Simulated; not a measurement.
Species: the samarium ion Sm+. Configuration: [Xe] 4f6 6s1.

Method: scalar-relativistic Kohn-Sham, PBE, spin-polarised, spherical densities, point nucleus; open shells are filled with parallel spins first (spin-orbit coupling, left out, can overturn this in heavy ions); computed with a radial shooting solver on a logarithmic mesh with Libxc functionals.

Energy parts (hartree):
part                       energy
total                 -10427.2286
kinetic                11146.9234
electron-nucleus      -25373.1183
Hartree                 4034.3680
exchange-correlation    -235.4016

Orbitals (lengths in bohr, moments of r in powers of bohr):
orbital,occ.,eigenvalue (hartree),<1/r>
1s up,1,-1715.657,68.83
1s down,1,-1715.657,68.83
2s up,1,-280.5088,15.93
2s down,1,-280.5077,15.93
2p up,3,-250.2285,14.95
2p down,3,-250.2278,14.95
3s up,1,-61.63202,5.827
3s down,1,-61.56424,5.832
3p up,3,-52.16754,5.492
3p down,3,-52.10010,5.497
3d up,5,-39.35411,5.212
3d down,5,-39.30223,5.217
4s up,1,-12.47276,2.446
4s down,1,-12.30162,2.446
4p up,3,-9.36437,2.250
4p down,3,-9.19299,2.251
4d up,5,-5.00522,1.974
4d down,5,-4.83366,1.973
4f up,6,-0.36006,1.371
4f down,0,-0.21102,1.314
5s up,1,-1.84972,0.9436
5s down,1,-1.74657,0.9267
5p up,3,-1.10524,0.7928
5p down,3,-1.02509,0.7748
5d up,0,-0.28032,0.4667
5d down,0,-0.23206,0.4568
6s up,1,-0.32344,0.3253
6p up,0,-0.20551,0.2541

The highest occupied level is 6s up at -8.801 eV. Spin moment in Bohr magnetons: 7. The density falls to 0.001 e/bohr^3 at r = 4.51 bohr. For comparison, the ionisation energy in NIST's Atomic Spectra Database is 11.08 eV (semi-empirical). In exact Kohn-Sham theory the highest level is minus the ionisation energy, but local and semilocal functionals leave it too shallow, through self-interaction and a potential that decays too fast; potentials with the right tail come closer.

The calculation behind this needed 0.42 s of wall time on one thread (processor not recorded).
